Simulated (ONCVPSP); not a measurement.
How hard is this Co (Z = 27) ONCV potential?

cobalt (Co), optimised norm-conserving Vanderbilt (ONCV), made with ONCVPSP 4.0.1 (Wu-Cohen, scalar-relativistic). Core [Ne], reference 3s2 3p6 3d7 4s1.75 4p0.25. Waves: 3s+4s: rc 1.35 bohr, ncon 4, nbas 8, qcut 9.6 1/bohr, 2 projectors; 3p+4p: rc 1.70 bohr, ncon 4, nbas 8, qcut 10.1 1/bohr, 2 projectors; 3d: rc 1.70 bohr, ncon 4, nbas 9, qcut 8 1/bohr, 1 projector. Local part: polynomial inside 1.20 bohr (lpopt 1, dvloc0 6 Ha). Core correction: Teter function, fcfact 2.25, rcfact 1.7.

Q: For each optimised wave give the share of its norm inside rc, the residual kinetic energy above qcut (Ha) and the cutoffs (Ha) for errors of 10, 1, 0.1 and 0.01 mHa per electron.

A:

| wave | norm inside rc | residual KE | 10 mHa | 1 mHa | 0.1 mHa | 0.01 mHa |
| --- | --- | --- | --- | --- | --- | --- |
| 3s | 0.958 | 6.5e-07 | 17.9 | 28.9 | 35.7 | 40.7 |
| 4s | 0.047 | 8.8e-07 | 7.9 | 24.6 | 33.7 | 40.3 |
| 3p | 0.982 | 4.8e-09 | 25.0 | 31.1 | 36.5 | 40.8 |
| 4p | 0.036 | 1.4e-09 | 15.5 | 23.5 | 30.5 | 36.6 |
| 3d | 0.865 | 2.0e-04 | 25.2 | 29.1 | 44.2 | 107.7 |

The occupied waves need 31 Ha and 44 Ha for 1 and 0.1 mHa. 2 of 4 tests not solved or not reliable.

Time and hardware: the ONCVPSP run behind this needed 2.7 s (wall time) on one thread (processor not recorded).
